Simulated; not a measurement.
Results of a calculation; reference values are marked as such.
The nuclear charge of neutral mendelevium is varied continuously with 101 electrons held in [Rn] 5f13 7s2. Level of theory: scalar-relativistic Kohn-Sham, LDA (Slater exchange, Perdew-Wang correlation), spin-unpolarised, spherical densities, point nucleus (a radial shooting solver on a logarithmic mesh with Libxc functionals). By the Hellmann-Feynman theorem dE/dZ = E(electron-nucleus)/Z, the electronic potential at the nucleus. The scalar-relativistic energy here is not variational (the density holds large components alone), so the two differ by a part that grows with Z.

Z	E (hartree)	E(electron-nucleus)/Z (hartree)	HOMO	e(HOMO) (eV)	<r> HOMO (bohr)
100.75	-35405.1797	-908.974	5f	-2.654	1.116
101	-35636.8108	-913.198	7s	-4.301	3.751
101.25	-35869.5454	-917.436	7s	-5.967	3.575
101.5	-36103.3879	-921.689	7s	-7.751	3.426
101.75	-36338.3430	-925.959	7s	-9.641	3.298
102	-36574.4156	-930.248	7s	-11.630	3.186

The central difference of E at Z = 101 is -928.731 hartree, to compare with the third column; the second derivative is -17.7 hartree.

Timing: 6 timed runs behind this needed 0.25 to 0.31 s of wall time each (median 0.28 s), on one thread (processor not recorded).
